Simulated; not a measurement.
Values are calculated unless marked as measured or tabulated.
Polarisability of the berkelium ion Bk+, [Rn] 5f9 7s1, at imaginary frequency. Level of theory: scalar-relativistic Kohn-Sham, LDA (Slater exchange, Perdew-Wang correlation), spin-polarised, spherical densities, finite nucleus; open shells are filled with parallel spins first (spin-orbit coupling, left out, can overturn this in heavy ions); Fermi nuclear charge, rms radius 5.82 fm (estimated from 0.836 A^(1/3) + 0.57 fm) (a radial shooting solver on a logarithmic mesh with Libxc functionals). Response by self-consistent Sternheimer equations with the Hartree and adiabatic LDA kernel, the relativistic mass of each level held fixed and spin-orbit coupling left out.

w (hartree)  alpha1(iw) (bohr^3)
0.00266                    51.31
0.0143                     51.02
0.0360                     49.47
0.0697                     45.14
0.118                      37.35
0.186                      27.89
0.280                      19.63
0.413                      13.75
0.605                      9.789
0.892                      6.919
1.35                       4.623
2.12                       2.767
3.59                       1.397
6.94                      0.5292
17.5                      0.1177

Static values: alpha1 = 51.32 bohr^3 (7.605 angstrom^3; uncoupled 91.01). C6 = 467.6, triple-dipole C9 = 15770 atomic units. One-pole (London) frequency 4 C6 / (3 alpha1^2) = 0.237 hartree, against 0.321 for minus the highest occupied eigenvalue.

Run time: the calculation behind this took 2.1 s (wall time) on one thread (processor not recorded).
